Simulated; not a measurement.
Reactions of C$_{6}$H$_{14}$S, SMILES `CCCCSCC`.

Program: an electronic-structure code. Geometries: PBE0-D4/def2-TZVP. ΔE: electronic, gas phase. CCSD(T)/CBS is the MP2 limit (def2-TZVPP, def2-QZVPP) plus CCSD(T) − MP2 in def2-TZVPP, frozen cores. This one scheme is used for every species. DFT in def2-TZVPP. Triplets are unrestricted, without spin–orbit coupling. For Ge outer-core shells are correlated without core-valence functions, which leaves a few kJ/mol of doubt a bond. Scalar relativity is left out up to krypton. Each species was taken in one conformer, which may not be the lowest.

```tsv
reaction	PBE0-D4 (kcal/mol)	CCSD(T)/CBS(def2) (kcal/mol)
`CCCCSCC` → `CC(C)C(C)(C)S`	-2.0	-4.1
`CCCCSCC` + H₂ → `CCSCC` + ethane	-15.2	-14.1
`CCCCSCC` + H₂ → `CCSC` + propane	-14.5	-13.5
`CCCCSCC` + `[OH][GeH]([F])[SH]` → `C[O][GeH]([F])[SH]` + `CCCSCC`	12.5	13.0
`CCCCSCC` → `CCCSCCC`	-0.3	-0.4
`CCCCSCC` → `CCCSCC` + `[CH2]` (triplet)	102.8	103.7
`CCCCSCC` → `CCSC(C)(C)C`	-2.6	-3.9
```

Largest T1 diagnostic: 0.012, for `C[O][GeH]([F])[SH]`.

Wall-clock times of runs on species here: PBE0-D4/def2-TZVP vibrational analysis (7 runs), 0.15 s to 3.5 min each. They ran on 2 to 4 threads of various AMD EPYC, Arm Neoverse and Intel Xeon processors (where recorded). Some shared hosts; development build.
